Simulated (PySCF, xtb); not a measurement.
In(H)(OMe)2 (C2H7InO2), SMILES C[O][InH][O]C.

xtb with GFN2-xTB at its own geometry gives an orbital gap of 3.04 eV and a dipole moment of 1.93 D.

Coordinates come from a r2SCAN-D4/def2-SVP optimisation. The structure was generated by enumeration; whether it is a known compound was not checked. The def2 effective core potentials stand for the cores of In; spin–orbit coupling is left out. Other conformers were not sampled.

What does PBE/def2-TZVP run with PySCF give? (The exact figures need the calculation; the answer reports its results.)

gap 3.77 eV (levels -5.77 and -2.00 eV), dipole 1.74 D.
